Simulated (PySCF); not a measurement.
```xyz
4
charge 0 multiplicity 8, angstrom
Cm    0.0000    0.0000    0.0000
H    -0.0023    0.0000    2.0359
H     1.7643    0.0000   -1.0160
H    -1.7620    0.0000   -1.0199
```

These are results of UPBE in PySCF with Cm Stuttgart RSC 1997 with ECP60, H def2-TZVP; scalar-relativistic core potentials, no spin–orbit coupling; density-fitted integrals, not measurements.

This geometry of CmH₃ is a stationary point at this level.

What is the point group?

D3h.

Is it a minimum?

No: it has 1 imaginary mode, at 323i cm⁻¹ (a2'').

List the harmonic modes with their infrared intensities.


```json
{"symmetry": "a2''", "ω (cm⁻¹)": "323i", "IR (km/mol, summed over degenerate members)": "–"}
{"symmetry": "e'", "ω (cm⁻¹)": "507", "IR (km/mol, summed over degenerate members)": "116"}
{"symmetry": "e'", "ω (cm⁻¹)": "1342", "IR (km/mol, summed over degenerate members)": "1517"}
{"symmetry": "a1'", "ω (cm⁻¹)": "1398", "IR (km/mol, summed over degenerate members)": "0.0"}
```

What are the dipole moment and the gap between the highest occupied and lowest empty levels of either spin?

0.00 D and 1.79 eV.

In D3h the vibrations span a2'' + 2e' + a1'. The a1' mode carries no infrared intensity, as symmetry demands.

This need not be the most stable arrangement of these atoms. Open d and f shells are described by one determinant, and the ground state may have another occupation or spin. The pruned grid is coarse for the open f shell: energies are uncertain by about 2 kJ/mol and soft modes are noisy. At this level a octet minimum of C3v symmetry lies 23 kJ/mol below this structure. No spin–orbit coupling is included, which matters more the heavier the element.

Timing: of two timed runs behind this (inputs of 4 atoms), the shorter needed 23 s of wall time and the longer 26 s, on 4 threads (processor not recorded).
